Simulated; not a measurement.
Consider the formal exchange of groups at a C–O bond: `CC[O][Hf]([Cl])([N](C)C)[N](C)C` + `[SiH3][GeH2][Cl]` → `C[CH2][GeH]([SiH3])[Cl]` + `C[N](C)[Hf]([OH])([Cl])[N](C)C`.

Calculated with an electronic-structure code (gas phase, PBE0-D4/def2-TZVP geometries, no zero-point term in ΔE). CCSD(T)/CBS adds triple-zeta CCSD(T) − MP2 to the extrapolated MP2 energy (def2 sets, frozen cores). Functionals use def2-TZVPP. HSE06 is defined as in plane-wave codes. Elements past krypton have def2 core potentials. For Ge, Hf outer-core shells are correlated without core-valence functions, which leaves a few kJ/mol of doubt a bond. Scalar relativity is left out up to krypton. One conformer a species, not always the lowest.

`CC[O][Hf]([Cl])([N](C)C)[N](C)C`:

Z-matrix (Å, degrees):
```
Hf
Cl 1 2.400
N 1 2.019 2 111.7
C 1 2.941 2 94.2 3 20.4
N 1 2.030 2 108.0 3 116.2
C 1 3.171 2 117.8 3 97.4
O 1 1.919 2 112.3 3 -121.4
C 1 3.164 2 122.2 3 -19.0
C 1 2.963 2 93.4 3 138.2
H 4 1.098 1 72.7 2 48.0
H 4 1.100 1 125.9 2 146.9
H 4 1.099 1 124.3 2 -50.9
H 6 1.100 1 123.8 2 -8.1
H 6 1.092 1 82.0 2 -114.4
H 6 1.100 1 122.6 2 139.7
C 7 1.395 1 161.0 2 -107.2
H 8 1.092 1 82.1 2 -119.0
H 8 1.099 1 122.1 2 -12.8
H 8 1.100 1 123.9 2 134.7
H 9 1.098 1 73.2 2 52.3
H 9 1.100 1 124.3 2 152.0
H 9 1.099 1 125.8 2 -46.2
C 16 1.513 7 112.0 1 -2.7
H 16 1.097 7 108.9 1 119.4
H 16 1.097 7 108.7 1 -124.4
H 23 1.093 16 110.5 7 -178.5
H 23 1.093 16 110.6 7 -58.4
H 23 1.093 16 110.8 7 61.7
```

`[SiH3][GeH2][Cl]`:

Cartesian coordinates in Å:
```
Si 1.042 0.179 0.658
Ge -1.047 -0.067 -0.458
Cl -0.642 -1.160 -2.286
H 0.842 0.924 1.929
H 1.971 0.931 -0.221
H 1.593 -1.168 0.950
H -1.684 1.264 -0.890
H -2.076 -0.903 0.320
```

`C[CH2][GeH]([SiH3])[Cl]`:

Z-matrix (Å, degrees):
```
C
C 1 1.520
H 1 1.092 2 111.2
H 1 1.093 2 111.1 3 -119.9
H 1 1.093 2 111.7 3 120.1
Ge 2 1.957 1 113.4 3 -58.3
H 2 1.095 1 111.4 3 -179.0
H 2 1.093 1 111.2 3 61.9
Cl 6 2.180 2 106.3 1 61.3
Si 6 2.385 2 115.0 1 -54.6
H 6 1.542 2 111.3 1 175.4
H 10 1.488 6 109.8 2 -63.3
H 10 1.485 6 109.6 2 176.7
H 10 1.485 6 109.4 2 56.4
```

`C[N](C)[Hf]([OH])([Cl])[N](C)C`:

Cartesian coordinates in Å:
```
C 2.270 -1.824 0.069
N 1.339 -0.762 -0.239
C 1.828 0.127 -1.259
Hf -0.386 -0.785 0.822
O -0.053 -0.564 2.713
Cl -1.502 -2.846 0.321
N -1.462 0.793 0.176
C -1.919 1.972 0.865
C -1.906 0.729 -1.198
H 1.868 -2.493 0.841
H 3.229 -1.435 0.442
H 2.479 -2.450 -0.810
H 2.025 -0.407 -2.201
H 2.770 0.610 -0.957
H 1.101 0.915 -1.463
H 0.538 -0.589 3.460
H -1.547 2.888 0.385
H -1.572 1.969 1.900
H -3.017 2.032 0.876
H -1.526 1.575 -1.788
H -3.002 0.732 -1.273
H -1.555 -0.190 -1.685
```

Problem. Is it downhill or uphill in electronic energy at CCSD(T)/CBS, and by how much? (Best estimate.)

Solution. Computed: Downhill: ΔE = -16.1 kcal/mol.

Problem. What do these levels give: r2SCAN0-D4, HSE06-D4, CAM-B3LYP-D4, B2PLYP, PBE-QIDH, revPBE, BLYP, r2SCAN, r2SCAN0, CAM-B3LYP, MP2/def2-TZVPP, CCSD/CBS(def2)? (An estimate is asked.)

Solution. Computed: r2SCAN0-D4 -14.9, HSE06-D4 -14.9, CAM-B3LYP-D4 -13.1, B2PLYP -14.2, PBE-QIDH -15.5, revPBE -14.3, BLYP -12.8, r2SCAN -14.7, r2SCAN0 -15.0, CAM-B3LYP -12.9, MP2/def2-TZVPP -16.9, CCSD/CBS(def2) -16.0 kcal/mol.

Largest T1 diagnostic among the species: 0.014.

Leaving LDA and LC-ωPBE aside and taking each functional with its dispersion term where it has one, the values, not all of them listed here, spread over 2.7 kcal/mol, from PBE-QIDH to B97M-V. In def2-TZVPP, CCSD(T) changes the Hartree–Fock value by −3.2 kcal/mol (the triples alone add −0.1 kcal/mol) and MP2 changes it by −5.5 kcal/mol. At CCSD(T), def2-SVP lies +6.7 kcal/mol from the extrapolated value and def2-TZVPP +1.5 kcal/mol.

Wall times of runs on species here (8 to 28 atoms): LC-wPBE/def2-TZVPP single point (3 runs), 3.1 to 9.6 s each on 2 to 11 threads, plus one NVIDIA H100 GPU for 2 of the runs; CCSD(T)/def2-SVP single point (4 runs), 2.1 to 7.5 s each on 2 to 11 threads, plus one NVIDIA H100 GPU for 3 of the runs; B3LYP-D4/def2-TZVPP single point (4 runs), 3.8 to 17 s each on 2 to 11 threads, plus one NVIDIA H100 GPU for 2 of the runs; HSE06-D4/def2-TZVPP single point, 8 s on 2 threads; PBE0-D4/def2-TZVP relaxation (4 runs), 21 s to 2.3 min each on 2 to 11 threads, plus one NVIDIA H100 GPU for 3 of the runs; PBE0-D4/def2-TZVP vibrational analysis, 3.4 min on 2 threads. The processor was AMD EPYC 7R13 (where recorded). Some hosts and some GPUs were shared with other jobs. The program was a development build.
